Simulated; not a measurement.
Total energies of (Me2Al-mu-SH)3 (C₆H₂₁Al₃S₃) from the program at PBE0-D4/def2-SVP, gas phase (1 Eh = 27.2114 eV = 2625.5 kJ/mol). The reference geometry is relaxed at PBE-D4/def2-SVP.

| state | geometry | energy (Eh) |
| --- | --- | --- |
| charge 0 singlet | reference | -2161.61205 |
| charge 1 doublet | reference | -2161.28295 |
| charge -1 doublet | reference | -2161.57494 |
| free Al atom (doublet) | – | -242.16443 |
| free C atom (triplet) | – | -37.76066 |
| free S atom (triplet) | – | -397.83788 |
| free H atom (doublet) | – | -0.50029 |

**Question.** Work out the vertical ionisation energy to the doublet.

**Answer.** E(charge 1 doublet) − E(charge 0 singlet) = -2161.28295 − (-2161.61205) = 0.32910 Eh = 8.96 eV. For comparison, −ε of the highest occupied level is 7.54 eV at this level, 1.42 eV less.

**Question.** Work out the vertical electron affinity, to the doublet.

**Answer.** E(charge 0 singlet) − E(charge -1 doublet) = -2161.61205 − (-2161.57494) = -0.03711 Eh = -1.01 eV; negative, so the extra electron isn't bound. The basis lacks diffuse functions, which makes affinities too small.

**Question.** Give the fundamental gap IE − EA, the Mulliken electronegativity (IE + EA)/2 and the hardness (IE − EA)/2.

**Answer.** From the values in Eh: IE − EA = 0.32910 − (-0.03711) = 0.36621 Eh = 9.97 eV; (IE + EA)/2 = 3.97 eV; (IE − EA)/2 = 4.98 eV. The HOMO–LUMO gap of the same run is 7.36 eV, 2.61 eV smaller than the fundamental gap.

**Question.** What is the binding energy per atom against free atoms?

**Answer.** Atoms: 3 × (-242.16443) + 6 × (-37.76066) + 3 × (-397.83788) + 21 × (-0.50029) = -2157.07698 Eh. Binding: -2157.07698 − (-2161.61205) = 4.53507 Eh = 123.41 eV, or 3.74 eV for each of 33 atoms (no zero-point energy, no counterpoise term).

At PBE0-D4/def2-SVP the highest occupied level of the charge -1 doublet lies above zero (up to 2.29 eV). By energy differences it is unbound by 1.01 eV (vertical, against the charge 0 singlet, at PBE0-D4/def2-SVP) and held by the finite basis.

Timing: 3 timed runs behind this (PBE0-D4/def2-SVP single point; inputs of 33 atoms) needed 13 to 61 s of wall time each, on 4 threads of Arm Neoverse V1. Launch command: `dft run in.yaml --threads 4 --pin off --events-out ev --progress --plain --max-ram 6963MiB`. The hosts were shared, and the program was a development build.
